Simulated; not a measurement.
The numbers below are computed, except where a source is named.
Ds I, 110 electrons, occupied as [Rn] 5f14 6d8 7s1 7p1 (a chosen configuration; the ground configuration is not known). Level of theory: Dirac Kohn-Sham, LDA (Slater exchange, Perdew-Wang correlation), spin-unpolarised, spherical densities, finite nucleus; open shells are shared between the two j in proportion to 2j + 1; Fermi nuclear charge, rms radius 6.05 fm (estimated from 0.836 A^(1/3) + 0.57 fm) (a radial shooting solver on a logarithmic mesh with Libxc functionals).

Normalised radial functions P(r) = r R(r) (large component), r in bohr:

r,5f7/2,7p1/2
0.002045,0.0000,0.0185
0.003359,0.0000,0.0273
0.005515,0.0000,0.0403
0.00913,0.0003,0.0569
0.01499,0.0018,0.0686
0.02462,0.0101,0.0531
0.04075,0.0493,-0.0170
0.06692,0.1860,-0.0916
0.1099,0.4927,-0.0101
0.1805,0.7193,0.1270
0.2987,0.1151,-0.0902
0.4906,-1.0358,-0.0879
0.8056,-1.1495,0.2721
1.333,-0.4528,-0.0698
2.19,-0.0712,-0.5672
3.596,-0.0035,-0.5196
5.905,0.0000,-0.2075
9.775,0.0000,-0.0302
16.05,0.0000,-0.0010

5f7/2: eigenvalue -56.464 eV, 1 radial node at r = 0.314 bohr, <r> = 0.763 bohr, 90 % of the charge inside 1.16 bohr. 7p1/2: eigenvalue -4.143 eV, 5 radial nodes at r = 0.0371, 0.113, 0.258, 0.546, 1.26 bohr, <r> = 3.32 bohr, 90 % of the charge inside 5.05 bohr.

The calculation behind this took 0.24 s on one thread (processor not recorded).
